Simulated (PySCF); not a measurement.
## Radial density of Ds⁷⁰⁺ (darmstadtium, charge +70)

B3LYP, [Kr] 4d4, high-spin 5D determinant. All numbers are calculated (PySCF 2.14, the spin-free X2C one-electron Hamiltonian (Gaussian nucleus), in an uncontracted even-tempered set (17 s from 13 bohr⁻², ratio 2.5; 14 p from 17 bohr⁻², ratio 2.5; 8 d from 17 bohr⁻², ratio 2.5; 4 f from 70 bohr⁻², ratio 2.7; 3 g from 100 bohr⁻², ratio 2.7)).

| r (bohr) | 4πr²ρ (e/bohr) | 4πr²(ρα − ρβ) |
| --- | --- | --- |
| 0.0149 | 151.0 | 0.1046 |
| 0.0251 | 216.4 | 0.9333 |
| 0.0422 | 199.1 | 4.9546 |
| 0.0710 | 184.8 | 9.6345 |
| 0.119 | 163.2 | 0.2152 |
| 0.201 | 80.47 | 18.6529 |
| 0.338 | 25.16 | 8.5767 |
| 0.568 | 0.1897 | 0.0935 |

Densities and radii are taken from the X2C orbitals without a picture-change correction, which distorts them close to the nucleus.

Spin-orbit coupling is strong in this species (close to jj coupling), so the high-spin LS determinant is a model state, not a physical level.

Run time: the PySCF run behind this took 3.1 s of wall time on one thread of Intel Xeon 6975P-C. The host was shared, so the time is rough. Work shared with other runs, such as the integrals, isn't counted.
